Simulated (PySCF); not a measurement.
Al(OH)3(NH3) (AlH6NO3), SMILES N.[OH][Al]([OH])[OH] (of its parts, which are bonded in the computed structure), neutral, multiplicity 1.

Geometry: PBE-D3(BJ)/def2-SVP. One conformer was computed; it need not be the lowest.

Two levels are set side by side: PBE/def2-TZVP (PySCF) and CAM-B3LYP/def2-TZVP (PySCF). Same geometry, gas phase. Differences are taken from unrounded values.

```tsv
quantity	PBE
orbital gap (eV)	5.24
highest occupied level (eV)	-6.02
lowest empty level (eV)	-0.78
dipole moment (D)	2.78
mean polarisability (bohr³)	46.2
```

Q: These are the PBE values. What does CAM-B3LYP give? (Estimate from the structure and the level; the computed values follow.)

A: 
| quantity | CAM-B3LYP | PBE minus CAM-B3LYP |
|---|---|---|
| orbital gap (eV) | 10.07 | -4.83 |
| highest occupied level (eV) | -9.25 | 3.23 |
| lowest empty level (eV) | 0.82 | -1.60 |
| dipole moment (D) | 2.70 | 0.08 |
| mean polarisability (bohr³) | 42.3 | 3.8 |

Without exact exchange PBE keeps part of each electron's self-repulsion, which lifts occupied levels and narrows the gap. Loosely held outer electrons make PBE densities more polarisable. Differences between two approximate levels are no errors against the true value.

Rough cost on one machine, each run with all the roots and properties that it gave: CAM-B3LYP against PBE within a factor of 2.
